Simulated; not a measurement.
`C[SiH2][CH2][GaH2]` + `[F][GeH2][C](F)(F)F` → `C[SiH2]C(F)(F)F` + `[F][GeH2][CH2][GaH2]`  (redistribution)

Program: an electronic-structure code. Geometries: PBE0-D4/def2-TZVP. ΔE: electronic, gas phase. CCSD(T)/CBS is the MP2 limit (def2-TZVPP, def2-QZVPP) plus CCSD(T) − MP2 in def2-TZVPP, frozen cores. DFT in def2-TZVPP. For Ga, Ge outer-core shells are correlated without core-valence functions, which leaves a few kJ/mol of doubt a bond. Scalar relativity is left out up to krypton. One conformer a species, not always the lowest. Close contacts that the SMILES don't draw, and that count in the energies: Ga···F 2.25 Å in `[F][GeH2][CH2][GaH2]`.

| species | BHLYP energy (Eh) |
| --- | --- |
| `C[SiH2][CH2][GaH2]` | -2295.93145 |
| `[F][GeH2][C](F)(F)F` | -2515.72068 |
| `C[SiH2]C(F)(F)F` | -668.27244 |
| `[F][GeH2][CH2][GaH2]` | -4143.39416 |

Q: Work out ΔE.

A: ΔE = (-668.27244) + (-4143.39416) − (-2295.93145) − (-2515.72068) = -0.01447 Eh = -9.1 kcal/mol. CCSD(T)/CBS gives -10.1 kcal/mol.

Largest T1 diagnostic among the species: 0.013.

At CCSD(T), def2-SVP lies −1.1 kcal/mol from the extrapolated value and def2-TZVPP −0.0 kcal/mol. Leaving LDA and LC-ωPBE aside and taking each functional with its dispersion term where it has one, the values, not all of them listed here, spread over 3.0 kcal/mol, from ωB97M-V to revPBE-D4. LDA lies −2.8 kcal/mol from PBE without D4.

Wall times of runs on species here (8 to 13 atoms): revPBE-D4/def2-TZVPP single point (4 runs), 1.9 to 3.7 s each; LC-wPBE/def2-TZVPP single point (2 runs), 3.2 to 4.8 s each; MP2/def2-QZVPP single point (4 runs), 20 to 56 s each; CCSD(T)/def2-TZVPP single point (4 runs), 4.4 to 5.7 min each. They ran on 4 threads of Arm Neoverse V1. The hosts were shared, so the times are rough. The program was a development build.
